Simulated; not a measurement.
Calculated with an electronic-structure code (gas phase, PBE0-D4/def2-TZVP geometries, no zero-point term in ΔE). CCSD(T)/CBS adds triple-zeta CCSD(T) − MP2 to the extrapolated MP2 energy (def2 sets, frozen cores). For Ga outer-core shells are correlated without core-valence functions, which leaves a few kJ/mol of doubt a bond. Scalar relativity is left out up to krypton. One conformer a species, not always the lowest. Close contacts that the SMILES don't draw, and that count in the energies: Ga···S 2.70 Å in `N[SiH](S)[GaH2]`.

`FC[SiH](F)S` + `C[SiH](N)[GaH2]` → `C[SiH](F)CF` + `N[SiH](S)[GaH2]`  (redistribution)

`FC[SiH](F)S`:

Z-matrix (Å, degrees):
```
C
Si 1 1.886
F 1 1.391 2 110.4
H 1 1.095 2 110.5 3 -119.8
H 1 1.095 2 111.2 3 120.0
S 2 2.111 1 109.6 3 45.2
F 2 1.598 1 107.8 3 -77.0
H 2 1.480 1 111.5 3 165.2
H 6 1.346 2 92.4 1 -37.2
```

`C[SiH](N)[GaH2]`:

Cartesian coordinates in Å:
```
C 0.796 1.308 -0.832
Si -0.245 0.268 0.328
N 0.785 -0.372 1.563
Ga -1.351 -1.593 -0.741
H 0.174 1.748 -1.616
H 1.275 2.128 -0.289
H 1.580 0.713 -1.305
H -1.324 1.181 0.845
H 0.472 -1.163 2.102
H 1.326 0.254 2.140
H -1.949 -1.498 -2.197
H -1.539 -2.974 0.002
```

`C[SiH](F)CF`:

Cartesian coordinates in Å:
```
C 0.203 1.560 -0.120
Si 0.625 -0.178 0.355
F 0.747 -0.298 1.952
C -0.738 -1.381 -0.156
F -0.915 -1.288 -1.538
H -0.718 1.889 0.368
H 1.004 2.250 0.153
H 0.055 1.619 -1.202
H 1.920 -0.609 -0.227
H -0.489 -2.419 0.088
H -1.693 -1.145 0.327
```

`N[SiH](S)[GaH2]`:

Z-matrix (Å, degrees):
```
Si
S 1 2.277
Ga 1 2.347 2 71.3
N 1 1.702 2 115.9 3 -123.2
H 1 1.484 2 99.6 3 121.0
H 2 1.343 1 93.9 3 81.4
H 3 1.568 1 117.4 2 -84.9
H 3 1.562 1 118.5 2 90.7
H 4 1.006 1 121.4 2 82.0
H 4 1.007 1 122.7 2 -75.7
```

```
             level  ΔE (kJ/mol)
     HF/def2-TZVPP          0.8
SCS-MP2/def2-TZVPP        -14.8
```

(1) What does CCSD(T)/CBS give? (An estimate is asked.)

Largest T1 diagnostic among the species: 0.013.

Results:

(1) The program gave: -19.0 kJ/mol. The listed levels differ from it by 19.8, 4.2 kJ/mol.

In def2-TZVPP, CCSD(T) changes the Hartree–Fock value by −18.0 kJ/mol (the triples alone add −4.0 kJ/mol) and MP2 changes it by −19.9 kJ/mol. From PBE to PBE0 (25 % exact exchange), in def2-TZVPP and without D4, ΔE moves by +3.6 kJ/mol.

CCSD(T)/CBS has its own doubt, a few kJ/mol and more with outer-core shells, so smaller differences from it don't rank the levels.

Wall-clock times of runs on species here (9 to 12 atoms): PBE0-D4/def2-TZVPP single point (4 runs), 2.2 to 7 s each on 2 to 4 threads; PBE0-D4/def2-TZVP relaxation (4 runs), 22 s to 2 min each on 2 to 4 threads, plus one NVIDIA H100 GPU for one of the runs; CCSD(T)/def2-TZVPP single point (4 runs), 21 s to 3.9 min each on 2 to 4 threads, plus one NVIDIA H100 GPU for one of the runs; PBE0-D4/def2-TZVP vibrational analysis (3 runs), 1.9 to 2.8 min each on 2 to 4 threads, plus one NVIDIA H100 GPU for one of the runs. They ran on various AMD EPYC and Arm Neoverse processors (where recorded). Some hosts and some GPUs were shared with other jobs. The program was a development build.
